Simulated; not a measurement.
Reactions of FH3OSiSn, SMILES `[F][Sn][O][SiH3]`.

Program: an electronic-structure code. Geometries: PBE0-D4/def2-TZVP. ΔE: electronic, gas phase. CBS: MP2 limit from def2 TZ/QZ plus the TZ coupled-cluster correction, frozen cores. This one scheme is used for every species. DFT in def2-TZVPP. Elements past krypton have def2 core potentials. For Sn outer-core shells are correlated without core-valence functions, which leaves a few kJ/mol of doubt a bond. Each species was taken in one conformer, which may not be the lowest.

```tsv
reaction	ωB97M-V (kJ/mol)	HF/CBS(def2) (kJ/mol)	B2PLYP (kJ/mol)	PBE0-D4 (kJ/mol)	CCSD(T)/CBS(def2) (kJ/mol)
`[F][Sn][O][SiH3]` + CH₃OH → `C[O][Sn][F]` + silanol	17	27	15	16	17
`[F][Sn][O][SiH3]` + CH₃SH → `C[S][Sn][O][SiH3]` + H–F	23	41	22	7	12
`[F][Sn][O][SiH3]` + `COB(O)O` → `COB(O)O[SiH3]` + `[OH][Sn][F]`	36	42	37	35	36
`[F][Sn][O][SiH3]` + `O[SiH2][SiH](Cl)Cl` → `[SiH3][O][Sn][Cl]` + `O[SiH2][SiH](F)Cl`	-60	-76	-63	-60	-62
`[F][Sn][O][SiH3]` + `CC(=N)O` → `C/C(O)=N\[SiH3]` + `[OH][Sn][F]`	66	84	68	60	68
`[F][Sn][O][SiH3]` + NH₃ → `[NH2][Sn][F]` + silanol	48	53	49	46	52
`[F][Sn][O][SiH3]` + silanol → `[SiH3][O][Sn][O][SiH3]` + H–F	24	30	26	20	14
`[F][Sn][O][SiH3]` → `F[SiH]1[O][SnH2]1`	116	149	126	105	116
`[F][Sn][O][SiH3]` + dimethylamine → `C[N](C)[Sn][F]` + silanol	43	65	41	36	37
`[F][Sn][O][SiH3]` + H₂O → `[OH][Sn][F]` + silanol	27	31	25	26	30
```

Largest T1 diagnostic: 0.018, for `[OH][Sn][F]`.

Wall times of runs on species here: PBE0-D4/def2-TZVP vibrational analysis (17 runs), 0.8 s to 3.2 min each. They ran on 2 to 4 threads of various AMD EPYC, Arm Neoverse and Intel Xeon processors (where recorded), plus one NVIDIA H100 GPU for one of the runs. Some shared hosts and GPUs; development build.
